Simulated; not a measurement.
# Abstraction of H: C2H7GaO2 + BH(OH) → C2H6GaO2 + BH2(OH)

Species: C2H7GaO2 `C[O][GaH][O]C`, singlet; BH(OH), doublet; C2H6GaO2 `C[O][Ga][O]C`, doublet; BH2(OH), singlet. A radical takes H: the energy is the difference in strength between the Ga–H bond broken and the B–H bond made.

Shapes, held fixed at every level: PBE0-D4/def2-TZVP. Flexible molecules stand in one conformer, not always the lowest. Programs: an electronic-structure code. The zero-point and thermal change to 298 K, harmonic and unscaled (PBE0-D4/def2-TZVP), is +9.3 kJ/mol.

```
                level                    kind  ΔH(298 K) (kJ/mol)  less CCSD(T)/def2-TZVPP core time (sum over the molecules)
         MP2/def2-SVP     perturbation theory               -89.2                     -1.2                                  –
     SPW92/def2-TZVPP                     LDA               -94.6                     -6.6                               15 s
 r2SCAN-D4/def2-TZVPP                meta-GGA               -86.9                     +1.1                               56 s
  B3LYP-D4/def2-TZVPP           global hybrid               -97.6                     -9.6                               52 s
r2SCAN0-D4/def2-TZVPP           global hybrid               -84.1                     +3.9                               68 s
   wB97X-V/def2-TZVPP  range-separated hybrid               -88.0                      0.0                               93 s
        CCSD/def2-SVP   coupled cluster or CI               -88.3                     -0.3                                  –
   CCSD(T)/def2-TZVPP   coupled cluster or CI               -88.0                      0.0                             25 min
```

The highest level, CCSD(T)/def2-TZVPP, gives ΔH(298 K) = -88.0 kJ/mol; the levels span -97.6 to -84.1. The column of differences is taken from that level and isn't an error. No measured value is set beside it here. Open shells run unrestricted. Relativity is left out for Ga. Outer-core shells of Ga are correlated in most correlated rows, in sets that cover them unevenly. Core time is wall time times threads, on shared x86 and Arm servers, and rough.

Timing: 32 timed runs behind this (inputs of 4 to 12 atoms) needed 0.3 s to 5.8 min of wall time each (median 6 s), on 2 to 4 threads of AMD EPYC 7R13 or Arm Neoverse V2 (where recorded), plus one NVIDIA H100 GPU for 3 of the runs. For example: CCSD(T)/def2-SVP single point (4 runs), 0.3 to 14 s each on 2 to 4 threads, plus one NVIDIA H100 GPU for one of the runs; PBE0-D4/def2-TZVP vibrational analysis (4 runs), 13 s to 3.3 min each on 2 to 4 threads, plus one NVIDIA H100 GPU for one of the runs. The times give a sense of scale, and aren't a controlled comparison. Some hosts and some GPUs were shared, so the times are rough. The program was a development build.
